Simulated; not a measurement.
Consider the substitution at a C–C bond: `C[CH2][Zn][F]` + `CSCO` → `COCSC` + `[CH3][Zn][F]`.

Calculated with an electronic-structure code (gas phase, PBE0-D4/def2-TZVP geometries, no zero-point term in ΔE). CCSD(T)/CBS is the MP2 limit (def2-TZVPP, def2-QZVPP) plus CCSD(T) − MP2 in def2-TZVPP, frozen cores. DFT in def2-TZVPP. B3LYP here is the variant with VWN-RPA as its local correlation; programs differ in this. HSE06 is defined as in plane-wave codes. Scalar relativity is left out up to krypton. One conformer a species, not always the lowest.

| level | ΔE (kJ/mol) | difference from CCSD(T)/CBS |
| --- | --- | --- |
| LDA (SPW92) | 19.4 | -3.5 |
| PBE-D4 | 21.5 | -1.4 |
| revPBE-D4 | 21.1 | -1.8 |
| BLYP-D4 | 16.6 | -6.3 |
| r2SCAN-D4 | 19.5 | -3.4 |
| B97M-V | 17.6 | -5.3 |
| r2SCANh-D4 | 20.0 | -2.9 |
| r2SCAN0-D4 | 20.7 | -2.2 |
| HSE06-D4 | 22.3 | -0.6 |
| BHLYP-D4 | 17.1 | -5.8 |
| ωB97X-V | 17.9 | -5.0 |
| ωB97M-V | 20.0 | -2.9 |
| B2PLYP | 20.1 | -2.8 |
| PBE-QIDH | 23.2 | 0.3 |
| revPBE | 25.0 | 2.1 |
| BLYP | 19.7 | -3.2 |
| r2SCAN | 20.2 | -2.7 |
| PBE0 | 23.8 | 0.9 |
| B3LYP | 19.9 | -3.0 |
| r2SCANh | 20.7 | -2.2 |
| r2SCAN0 | 21.4 | -1.5 |
| HSE06 | 23.8 | 0.9 |
| BHLYP | 18.8 | -4.1 |
| CAM-B3LYP | 17.9 | -5.0 |
| LC-ωPBE | 23.1 | 0.2 |
| RPA@PBE/def2-TZVPP | 18.2 | -4.7 |
| MP2/def2-SVP | 21.6 | -1.3 |
| CCSD/def2-SVP | 18.6 | -4.3 |
| CCSD(T)/def2-SVP | 18.0 | -4.9 |
| HF/def2-TZVPP | 16.5 | -6.4 |
| MP2/def2-TZVPP | 23.1 | 0.2 |
| SCS-MP2/def2-TZVPP | 21.0 | -1.9 |
| CCSD/def2-TZVPP | 20.9 | -2.0 |
| CCSD(T)/def2-TZVPP | 20.4 | -2.5 |
| HF/def2-QZVPP | 16.4 | -6.5 |
| MP2/def2-QZVPP | 24.5 | 1.6 |
| SCS-MP2/def2-QZVPP | 22.6 | -0.3 |
| HF/CBS(def2) | 16.4 | -6.5 |
| MP2/CBS(def2) | 25.6 | 2.7 |
| CCSD/CBS(def2) | 23.4 | 0.5 |
| CCSD(T)/CBS | 22.9 | 0 |

Largest T1 diagnostic among the species: 0.016.

Leaving LDA and LC-ωPBE aside and taking each functional with its dispersion term where it has one, the values, not all of them listed here, spread over 6.9 kJ/mol, from CAM-B3LYP-D4 to PBE-QIDH. LDA lies −3.8 kJ/mol from PBE without D4. In def2-TZVPP, CCSD(T) changes the Hartree–Fock value by +3.9 kJ/mol (the triples alone add −0.5 kJ/mol) and MP2 changes it by +6.6 kJ/mol.

CCSD(T)/CBS has its own doubt, a few kJ/mol, so smaller differences from it don't rank the levels.

Wall-clock times of runs on species here (6 to 13 atoms): BLYP-D4/def2-TZVPP single point (4 runs), 0.65 to 2.3 s each; PBE0-D4/def2-TZVPP single point (4 runs), 0.75 to 3.5 s each; B3LYP-D4/def2-TZVPP single point (4 runs), 1.1 to 6 s each; CCSD(T)/def2-SVP single point (2 runs), 3.5 to 8 s each; wB97M-V/def2-TZVPP single point (4 runs), 2.8 to 14 s each; CCSD(T)/def2-TZVPP single point (2 runs), 92 s to 4.4 min each. They ran on 2 to 4 threads of various AMD EPYC, Arm Neoverse and Intel Xeon processors. The hosts were shared, and the program was a development build.
